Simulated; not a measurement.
```yaml
crystal:
  periodic: [false, false, false]
  atoms:
    - {symbol: C, position_ang: [-4.940339, 1.670105, 0.914055]}
    - {symbol: C, position_ang: [-3.696285, 1.039633, 0.286143]}
    - {symbol: C, position_ang: [-3.378856, -0.353716, 0.842352]}
    - {symbol: C, position_ang: [-2.173240, -1.050609, 0.197738]}
    - {symbol: C, position_ang: [-0.824490, -0.363252, 0.437699]}
    - {symbol: C, position_ang: [0.365829, -1.130965, -0.143462]}
    - {symbol: C, position_ang: [1.715543, -0.443568, 0.079168]}
    - {symbol: C, position_ang: [2.898261, -1.219732, -0.506404]}
    - {symbol: C, position_ang: [4.275427, -0.596119, -0.237424]}
    - {symbol: C, position_ang: [4.455861, 0.840763, -0.726929]}
    - {symbol: Se, position_ang: [4.106233, 0.968519, -2.682671]}
    - {symbol: H, position_ang: [-4.823352, 1.784201, 2.012420]}
    - {symbol: H, position_ang: [-5.840620, 1.042445, 0.744709]}
    - {symbol: H, position_ang: [-5.150381, 2.675166, 0.495206]}
    - {symbol: H, position_ang: [-2.825449, 1.713692, 0.439674]}
    - {symbol: H, position_ang: [-3.827890, 0.967729, -0.817199]}
    - {symbol: H, position_ang: [-3.214725, -0.278650, 1.942090]}
    - {symbol: H, position_ang: [-4.277072, -0.998984, 0.718920]}
    - {symbol: H, position_ang: [-2.345343, -1.143954, -0.899046]}
    - {symbol: H, position_ang: [-2.113829, -2.094072, 0.579483]}
    - {symbol: H, position_ang: [-0.674310, -0.224429, 1.533144]}
    - {symbol: H, position_ang: [-0.837360, 0.661937, 0.005719]}
    - {symbol: H, position_ang: [0.394110, -2.154463, 0.295697]}
    - {symbol: H, position_ang: [0.209139, -1.280089, -1.235973]}
    - {symbol: H, position_ang: [1.676986, 0.572628, -0.372509]}
    - {symbol: H, position_ang: [1.877183, -0.289086, 1.170991]}
    - {symbol: H, position_ang: [2.748294, -1.331515, -1.604524]}
    - {symbol: H, position_ang: [2.896232, -2.255633, -0.101751]}
    - {symbol: H, position_ang: [4.470081, -0.597123, 0.859380]}
    - {symbol: H, position_ang: [5.062488, -1.237552, -0.689793]}
    - {symbol: H, position_ang: [3.762185, 1.534072, -0.211373]}
    - {symbol: H, position_ang: [5.492221, 1.185185, -0.547676]}
    - {symbol: H, position_ang: [4.537467, 2.387428, -2.777812]}
basis:
  gaussian: {orbitals: def2-TZVP}
magnetization: {spin_polarized: true, initial_magnetization: 2}
hamiltonian: {xc: pbe0, dispersion: d4}
scf: {omitted_lower_state_checks: [starts]}
output: {orbitals: {seedname: orbitals}}
```

```sh
$ dft run in.yaml --threads 4 --pin off --events-out ev --progress --plain --max-ram 6963MiB
```

Does this run fit into the memory that it is given?

No. It has 490 basis functions, and the program plans for 8 GiB where 7 GiB are given.

Run time: the PBE0-D4/def2-TZVP single point behind this (33 atoms in its input) lasted 10 s of wall time on 4 threads of Arm Neoverse V1. The host was shared with other jobs. The program was a development build.
